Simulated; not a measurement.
The geometry has Ih symmetry (within 0.05 Å) and had no frequency check at the DFT level, so a distortion to lower symmetry isn't ruled out.

Cartesian coordinates (Å):
```xyz
24

B     -0.0021     0.8919     1.4470
B      0.8931     1.4462     0.0029
B      1.4448    -0.0006     0.8955
B      0.0015     0.8955    -1.4448
B      0.8942    -1.4456    -0.0007
B     -1.4470    -0.0017     0.8919
B     -0.0014    -0.8955     1.4448
B     -0.8942     1.4456     0.0007
B      1.4470     0.0017    -0.8919
B      0.0021    -0.8919    -1.4471
B     -0.8931    -1.4462    -0.0029
B     -1.4448     0.0006    -0.8955
H     -0.0037     1.5314     2.4847
H      1.5336     2.4833     0.0050
H      2.4809    -0.0010     1.5376
H      0.0025     1.5376    -2.4809
H      1.5354    -2.4822    -0.0012
H     -2.4847    -0.0028     1.5314
H     -0.0025    -1.5376     2.4808
H     -1.5354     2.4822     0.0012
H      2.4847     0.0028    -1.5314
H      0.0036    -1.5314    -2.4847
H     -1.5336    -2.4834    -0.0050
H     -2.4809     0.0010    -1.5376
```
Charge -2, spin multiplicity 1.

### Question
Estimate the total energy and HOMO that the program with CAM-B3LYP-D3(BJ)/def2-SVPD // B3LYP-D3(BJ)/def2-SVP returns for this input.

### Answer

| Property | Result |
|---|---|
| total energy | -305.2691 Ha |
| HOMO | -1.07 eV |
